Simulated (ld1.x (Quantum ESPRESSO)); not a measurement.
LDA (PZ) TM dataset for Pu, scalar-relativistic all-electron reference.

```json
{
 "Element": "plutonium",
 "Generator": "ld1.x (Quantum ESPRESSO) 7.5",
 "Type": "norm-conserving Troullier–Martins (Kleinman–Bylander form)",
 "Functional": "LDA (PZ)",
 "Relativity": "scalar-relativistic",
 "Frozen core": "[Rn]",
 "Valence charge": "8",
 "Reference configuration": "5f6 6d0 7s1 7p1",
 "Partial waves": "7p (bound): rc 3.85 bohr; 6d (bound, empty): rc 2.80 bohr; 5f (bound): rc 1.70 bohr; 7s (bound): rc 3.65 bohr",
 "Local potential": "the s channel",
 "Core correction": "Bessel-smoothed model core, default radius (core density twice the valence density)"
}
```

All-electron outer shells of the reference configuration (LDA (PZ), scalar-relativistic, ld1.x):

| shell | level (eV) | outermost node (bohr) | outermost maximum (bohr) |
| --- | --- | --- | --- |
| 6s | -50.81 | 0.75 | 1.29 |
| 6p | -24.09 | 0.85 | 1.56 |
| 7s | -5.02 | 1.69 | 3.38 |
| 5f | -3.64 | 0.42 | 0.99 |
| 6d | -2.65 | 1.03 | 2.42 |
| 7p | -1.75 | 2.17 | 4.99 |

Results:

| Property | Result |
| --- | --- |
| Cutoffs needed | 100 Ry and 110 Ry (the cutoffs (Ry, on a coarse ladder) from which the occupation-weighted sum of valence levels, in a spherical-Bessel basis at the reference potential, stays within 10 and 1 mRy of its value at 400 Ry) |
| Ghost test | no extra level below or beside the all-electron valence levels (p, d, f, s tested) (spherical-Bessel basis up to 400 Ry, 20 bohr box) |
| Largest excitation error | -597 meV (all-electron minus pseudo) for 5f7 6d0 7s0 7p0, out of 7 test configurations |

Generation and tests took about 2.9 s on one core of a shared server CPU.
